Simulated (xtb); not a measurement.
Here is a job for xtb: the adduct H3B–PH3 at a fixed geometry, set to a triplet. This is an excited state, as the ground state is a closed-shell singlet. Thermal smearing of the electrons leaves near-degenerate orbitals fractionally occupied here, so the results describe a mixture of triplet configurations, not one pure state.
```
$ xtb mol.xyz --gfn 1 --uhf 2 --json

# file mol.xyz
8

B      0.36690000     0.85550000     0.59250000
H      1.48550000     0.56600000     0.88240000
H      0.28800000     1.78950000    -0.14270000
H     -0.37050000     0.91610000     1.52620000
P     -0.26610000    -0.62040000    -0.42970000
H      0.35640000    -0.97610000    -1.61900000
H     -1.56330000    -0.63340000    -0.92520000
H     -0.29690000    -1.89720000     0.11560000
```

Problem. What dipole moment does GFN1-xTB (xtb) give?

Solution. 0.83 D

Problem. Give the total energy at the level GFN1-xTB.

Solution. -6.947609 Ha

Problem. Predict the Mulliken charges in atom order from GFN1-xTB.

Solution. B1 0.12, H2 -0.05, H3 -0.05, H4 -0.05, P5 0.01, H6 0.01, H7 0.01, H8 0.01
